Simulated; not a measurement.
Computed with an electronic-structure code on PBE0-D4/def2-TZVP structures; ΔE is electronic, products minus reactants. CBS: MP2 limit from def2 TZ/QZ plus the TZ coupled-cluster correction, frozen cores. Functionals use def2-TZVPP. B3LYP here is the variant with VWN-RPA as its local correlation; programs differ in this. Each species was taken in one conformer, which may not be the lowest.

Reaction (redistribution): `N[SiH2]B(F)F` + `CO[SiH](C)N` → `COB(F)F` + `C[SiH](N)[SiH2]N`

```json
{"level": "PBE-D4", "ΔE (kJ/mol)": "-43.6", "difference from CCSD(T)/CBS": "-8.9"}
{"level": "r2SCAN-D4", "ΔE (kJ/mol)": "-39.9", "difference from CCSD(T)/CBS": "-5.2"}
{"level": "PBE0-D4", "ΔE (kJ/mol)": "-44.9", "difference from CCSD(T)/CBS": "-10.2"}
{"level": "B3LYP-D4", "ΔE (kJ/mol)": "-37.4", "difference from CCSD(T)/CBS": "-2.7"}
{"level": "ωB97X-V", "ΔE (kJ/mol)": "-34.0", "difference from CCSD(T)/CBS": "0.7"}
{"level": "ωB97M-V", "ΔE (kJ/mol)": "-33.4", "difference from CCSD(T)/CBS": "1.3"}
{"level": "B2PLYP", "ΔE (kJ/mol)": "-33.8", "difference from CCSD(T)/CBS": "0.9"}
{"level": "PBE", "ΔE (kJ/mol)": "-41.8", "difference from CCSD(T)/CBS": "-7.1"}
{"level": "r2SCAN", "ΔE (kJ/mol)": "-39.4", "difference from CCSD(T)/CBS": "-4.7"}
{"level": "PBE0", "ΔE (kJ/mol)": "-43.3", "difference from CCSD(T)/CBS": "-8.6"}
{"level": "B3LYP", "ΔE (kJ/mol)": "-34.3", "difference from CCSD(T)/CBS": "0.4"}
{"level": "HF/def2-TZVPP", "ΔE (kJ/mol)": "-33.4", "difference from CCSD(T)/CBS": "1.3"}
{"level": "MP2/def2-TZVPP", "ΔE (kJ/mol)": "-34.8", "difference from CCSD(T)/CBS": "-0.1"}
{"level": "SCS-MP2/def2-TZVPP", "ΔE (kJ/mol)": "-32.7", "difference from CCSD(T)/CBS": "2.0"}
{"level": "CCSD/def2-TZVPP", "ΔE (kJ/mol)": "-36.1", "difference from CCSD(T)/CBS": "-1.4"}
{"level": "CCSD(T)/def2-TZVPP", "ΔE (kJ/mol)": "-36.7", "difference from CCSD(T)/CBS": "-2.0"}
{"level": "HF/def2-QZVPP", "ΔE (kJ/mol)": "-32.0", "difference from CCSD(T)/CBS": "2.7"}
{"level": "MP2/def2-QZVPP", "ΔE (kJ/mol)": "-33.2", "difference from CCSD(T)/CBS": "1.5"}
{"level": "SCS-MP2/def2-QZVPP", "ΔE (kJ/mol)": "-31.3", "difference from CCSD(T)/CBS": "3.4"}
{"level": "HF/CBS(def2)", "ΔE (kJ/mol)": "-31.8", "difference from CCSD(T)/CBS": "2.9"}
{"level": "MP2/CBS(def2)", "ΔE (kJ/mol)": "-32.8", "difference from CCSD(T)/CBS": "1.9"}
{"level": "CCSD/CBS(def2)", "ΔE (kJ/mol)": "-34.2", "difference from CCSD(T)/CBS": "0.5"}
{"level": "CCSD(T)/CBS", "ΔE (kJ/mol)": "-34.7", "difference from CCSD(T)/CBS": "0"}
```

Largest T1 diagnostic among the species: 0.013.

The D4 term adds −3.1 kJ/mol with B3LYP and −1.7 kJ/mol with PBE0; it sums over pairs of atoms, weighted by their polarisabilities, and B3LYP, whose exchange is more repulsive, gets the larger term.

CCSD(T)/CBS has its own doubt, a few kJ/mol and more with outer-core shells, so smaller differences from it don't rank the levels.

Wall-clock times of runs on species here (8 to 15 atoms): PBE-D4/def2-TZVPP single point (4 runs), 1.2 to 3.4 s each on 2 threads, plus one NVIDIA H100 GPU for 2 of the runs; B3LYP-D4/def2-TZVPP single point (4 runs), 2.1 to 3.4 s each on 2 threads, plus one NVIDIA H100 GPU for 2 of the runs; wB97X-V/def2-TZVPP single point (4 runs), 2.7 to 8 s each on 2 threads, plus one NVIDIA H100 GPU for 2 of the runs; B97M-V/def2-TZVPP single point (2 runs), 3.4 to 10 s each on 2 threads; CCSD(T)/def2-TZVPP single point (4 runs), 3.7 s to 1.9 min each on 2 threads, plus one NVIDIA H100 GPU for 2 of the runs; PBE0-D4/def2-TZVP vibrational analysis (2 runs), 52 s to 1.9 min each on 2 threads. They ran on AMD EPYC 7R13 or AMD EPYC 9R45 (where recorded). Some hosts and some GPUs were shared, so the times are rough. The program was a development build.
